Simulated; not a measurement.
Basis sets compared for Nb(NEt)F3 (C2H5F3NNb). Total charge 0; singlet. Geometry PBE-D4/def2-SVP. The program on 4 threads of Arm Neoverse V2 on a shared host; times are rough, and most runs start from earlier orbitals.

```xyz
12

Nb   -1.818   -0.977    0.768
N    -0.552   -0.262   -0.213
C     0.512    0.334   -0.959
C     1.648    0.836   -0.062
H     0.904   -0.411   -1.690
H     0.104    1.175   -1.565
H     2.454    1.290   -0.673
H     1.278    1.601    0.650
H     2.084    0.002    0.525
F    -3.148   -1.580   -0.424
F    -2.445    0.382    1.914
F    -1.022   -2.390    1.729
```

In the def2 sets Nb takes a core potential; there is no spin–orbit coupling.

Binding counts from free atoms (Nb sextet, N quartet, C triplet, H doublet, F doublet) in the same basis, without a counterpoise term.

```json
{"level": "PBE-D4/def2-SVP", "functions": "140", "energy (Eh)": "-489.9837", "HOMO (eV)": "-6.54", "LUMO (eV)": "-2.26", "binding per atom (eV)": "4.71", "wall time": "1.4 s"}
{"level": "PBE-D4/def2-TZVP", "functions": "256", "energy (Eh)": "-490.5100", "HOMO (eV)": "-6.66", "LUMO (eV)": "-2.40", "binding per atom (eV)": "4.63", "wall time": "2.2 s"}
{"level": "r2SCAN-D4/def2-TZVP (with forces)", "functions": "256", "energy (Eh)": "-490.7604", "HOMO (eV)": "-6.94", "LUMO (eV)": "-2.32", "binding per atom (eV)": "4.47", "wall time": "4.9 s"}
{"level": "PBE0-D4/def2-SVP", "functions": "140", "energy (Eh)": "-489.9384", "HOMO (eV)": "-7.99", "LUMO (eV)": "-1.52", "binding per atom (eV)": "4.50", "wall time": "1.6 s"}
{"level": "PBE0-D4/def2-TZVP", "functions": "256", "energy (Eh)": "-490.4623", "HOMO (eV)": "-8.04", "LUMO (eV)": "-1.59", "binding per atom (eV)": "4.43", "wall time": "4 s"}
```

Problem. Estimate the rows for PBE-D4/def2-TZVPD, r2SCAN-D4/def2-TZVPD, PBE0-D4/def2-TZVPD.

Solution. 
| level | functions | energy (Eh) | HOMO (eV) | LUMO (eV) | binding per atom (eV) | wall time |
| --- | --- | --- | --- | --- | --- | --- |
| PBE-D4/def2-TZVPD | 316 | -490.5148 | -6.67 | -2.43 | 4.63 | 3.6 s |
| r2SCAN-D4/def2-TZVPD | 316 | -490.7653 | -6.93 | -2.31 | 4.47 | 7 s |
| PBE0-D4/def2-TZVPD | 316 | -490.4672 | -8.03 | -1.59 | 4.44 | 5.5 s |
